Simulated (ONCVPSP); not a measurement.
**plutonium (Pu): variants of one ONCV potential**

Base potential:

```json
{
 "Element": "Pu",
 "Generator": "ONCVPSP 4.0.1",
 "Type": "optimised norm-conserving Vanderbilt (ONCV)",
 "Functional": "PBE",
 "Relativity": "scalar-relativistic",
 "Frozen core": "[Xe] 4f14 5d10",
 "Valence charge": "16",
 "Reference configuration": "5f6 6s2 6p6 6d1 7s1",
 "Partial waves": "6s+7s: rc 2.05 bohr, ncon 3, nbas 7, qcut 5.8 1/bohr, 2 projectors; 6p: rc 2.65 bohr, ncon 3, nbas 7, qcut 4 1/bohr, 1 projector; 6d: rc 4.00 bohr, ncon 4, nbas 8, qcut 4.8 1/bohr, 2 projectors, debl 1.8 Ha; 5f: rc 1.25 bohr, ncon 4, nbas 8, qcut 9.5 1/bohr, 2 projectors, debl 1.1 Ha",
 "Local potential": "polynomial inside 1.10 bohr (lpopt 5, dvloc0 6 Ha)",
 "Core correction": "Teter function, fcfact 2.5, rcfact 1.8"
}
```

Cutoffs, loose and tight: the cutoffs (Ha) at which the residual kinetic energy of the hardest occupied pseudo-wave falls to 1 and 0.1 mHa per electron. They do not see the model core or the augmentation charge, which bear on the density cutoff. Test errors are all-electron minus pseudo excitation energies from the reference, over the configurations 5f6 6s2 6p6 6d0 7s2; 5f6 6s2 6p6 6d0 7s1; 5f6 6s2 6p6 6d0 7s0; 5f5 6s2 6p6 6d1 7s2. A dash means not determined; rows that change the core or the reference have their own tests. The largest error is taken over the tests solved by every variant that gives reliable tests at all: 5f5 6s2 6p6 6d1 7s2; 5f6 6s2 6p6 6d0 7s1; 5f6 6s2 6p6 6d0 7s2.

A true bound ghost makes a file unfit for plane-wave use even where its test errors are small: the radial tests pick states by their node count and pass the ghost by.

| change | outcome | cutoff, loose | cutoff, tight | bound ghosts | GHOST(+) flags above zero | largest test error (meV) |
| --- | --- | --- | --- | --- | --- | --- |
| base | generated | 92 Ha | 168 Ha | s, p | d | -48 |
| core correction Teter function, fcfact 1.6, rcfact 1.8 | generated | 92 Ha | 168 Ha | s, p | d | -43 |
| core correction Teter function, fcfact 2.1, rcfact 1.8 | generated | 92 Ha | 168 Ha | s, p | d | -46 |
| core correction Teter function, fcfact 2.7, rcfact 1.8 | generated | 92 Ha | 168 Ha | s, p | d | -49 |
| core correction Teter function, fcfact 3.5, rcfact 1.8 | generated | 92 Ha | 168 Ha | s, p | d | -53 |
| core correction Teter function, fcfact 4.6, rcfact 1.8 | generated | 92 Ha | 168 Ha | s, p | d | -57 |
| core correction Teter function, fcfact 5.5, rcfact 1.8 | generated | 92 Ha | 168 Ha | s, p | d | -59 |
| core correction Teter function, fcfact 6, rcfact 1.8 | generated | 92 Ha | 168 Ha | s, p | d | -60 |
| core correction Teter function, fcfact 6.9, rcfact 1.8 | generated | 92 Ha | 168 Ha | s, p | d | -62 |
| core correction Teter function, fcfact 7.4, rcfact 1.8 | generated | 92 Ha | 168 Ha | s, p | d | -63 |

Reading the sweep of the fcfact (base included, trends over the rows without a ghost): Bound ghosts are found at 1.6, 2.1, 2.5, 2.7, 3.5, 4.6, 5.5, 6, 6.9, 7.4. Every judged row has one, so this setting neither creates nor removes them.

Run times: 9 timed runs behind this took 7.6 to 8.2 s of wall time each (median 7.8 s), on one thread (processor not recorded).
